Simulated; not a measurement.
Results of a calculation; reference values are marked as such.
Ta II, configuration [Xe] 4f14 5d3 7s1 (not the ground configuration). Level of theory: scalar-relativistic Kohn-Sham, exchange-only B88, spin-polarised, spherical densities, finite nucleus; open shells are filled with parallel spins first (spin-orbit coupling, left out, can overturn this in heavy ions); Fermi nuclear charge, rms radius 5.3507 fm (a radial shooting solver on a logarithmic mesh with Libxc functionals).

Normalised radial functions P(r) = r R(r), r in bohr:

| r | 5s down | 4f down | 5d up |
|---|---|---|---|
| 0.003524 | 0.1442 | 0.0000 | 0.0001 |
| 0.004168 | 0.1567 | 0.0000 | 0.0002 |
| 0.004891 | 0.1676 | 0.0000 | 0.0003 |
| 0.005786 | 0.1773 | 0.0000 | 0.0005 |
| 0.00679 | 0.1835 | 0.0000 | 0.0007 |
| 0.008032 | 0.1857 | 0.0000 | 0.0012 |
| 0.009426 | 0.1819 | 0.0001 | 0.0018 |
| 0.01115 | 0.1700 | 0.0001 | 0.0027 |
| 0.01309 | 0.1493 | 0.0002 | 0.0042 |
| 0.01536 | 0.1178 | 0.0004 | 0.0062 |
| 0.01816 | 0.0722 | 0.0007 | 0.0095 |
| 0.02132 | 0.0167 | 0.0012 | 0.0140 |
| 0.02522 | -0.0523 | 0.0022 | 0.0209 |
| 0.02959 | -0.1239 | 0.0038 | 0.0300 |
| 0.035 | -0.1973 | 0.0067 | 0.0432 |
| 0.04108 | -0.2550 | 0.0113 | 0.0598 |
| 0.04859 | -0.2884 | 0.0195 | 0.0821 |
| 0.05702 | -0.2806 | 0.0322 | 0.1079 |
| 0.06692 | -0.2233 | 0.0521 | 0.1369 |
| 0.07916 | -0.1070 | 0.0843 | 0.1682 |
| 0.0929 | 0.0465 | 0.1301 | 0.1940 |
| 0.1099 | 0.2225 | 0.1991 | 0.2097 |
| 0.129 | 0.3600 | 0.2893 | 0.2057 |
| 0.1525 | 0.4184 | 0.4128 | 0.1728 |
| 0.179 | 0.3519 | 0.5572 | 0.1095 |
| 0.2118 | 0.1462 | 0.7301 | 0.0114 |
| 0.2485 | -0.1372 | 0.9019 | -0.1009 |
| 0.2916 | -0.4192 | 1.0616 | -0.2109 |
| 0.345 | -0.5982 | 1.1928 | -0.2954 |
| 0.4048 | -0.5700 | 1.2619 | -0.3203 |
| 0.4789 | -0.3094 | 1.2626 | -0.2710 |
| 0.562 | 0.0981 | 1.1961 | -0.1530 |
| 0.6648 | 0.5673 | 1.0691 | 0.0276 |
| 0.7801 | 0.9268 | 0.9124 | 0.2260 |
| 0.9229 | 1.1195 | 0.7321 | 0.4288 |
| 1.083 | 1.1056 | 0.5631 | 0.5893 |
| 1.271 | 0.9391 | 0.4102 | 0.6989 |
| 1.503 | 0.6820 | 0.2762 | 0.7500 |
| 1.764 | 0.4373 | 0.1777 | 0.7389 |
| 2.087 | 0.2354 | 0.1037 | 0.6737 |
| 2.449 | 0.1115 | 0.0572 | 0.5734 |
| 2.897 | 0.0424 | 0.0278 | 0.4453 |
| 3.4 | 0.0138 | 0.0125 | 0.3197 |
| 4.022 | 0.0033 | 0.0047 | 0.2022 |
| 4.72 | 0.0007 | 0.0016 | 0.1161 |
| 5.539 | 0.0001 | 0.0004 | 0.0631 |
| 6.552 | 0.0000 | 0.0001 | 0.0285 |
| 7.689 | 0.0000 | 0.0000 | 0.0110 |
| 9.095 | 0.0000 | 0.0000 | 0.0032 |
| 10.67 | 0.0000 | 0.0000 | 0.0008 |
| 12.63 | 0.0000 | 0.0000 | 0.0001 |
| 14.82 | 0.0000 | 0.0000 | 0.0000 |
| 17.53 | 0.0000 | 0.0000 | 0.0000 |
| 20.57 | 0.0000 | 0.0000 | 0.0000 |

5s down: eigenvalue -81.996 eV, 4 radial nodes at r = 0.0222, 0.0888, 0.231, 0.542 bohr, <r> = 1.10 bohr, 90 % of the charge inside 1.58 bohr. 4f down: eigenvalue -34.155 eV, 0 radial nodes, <r> = 0.637 bohr, 90 % of the charge inside 1.06 bohr. 5d up: eigenvalue -13.987 eV, 2 radial nodes at r = 0.215, 0.649 bohr, <r> = 2.02 bohr, 90 % of the charge inside 3.14 bohr.

Time and hardware: the calculation behind this took 0.31 s (wall time) on one thread (processor not recorded).
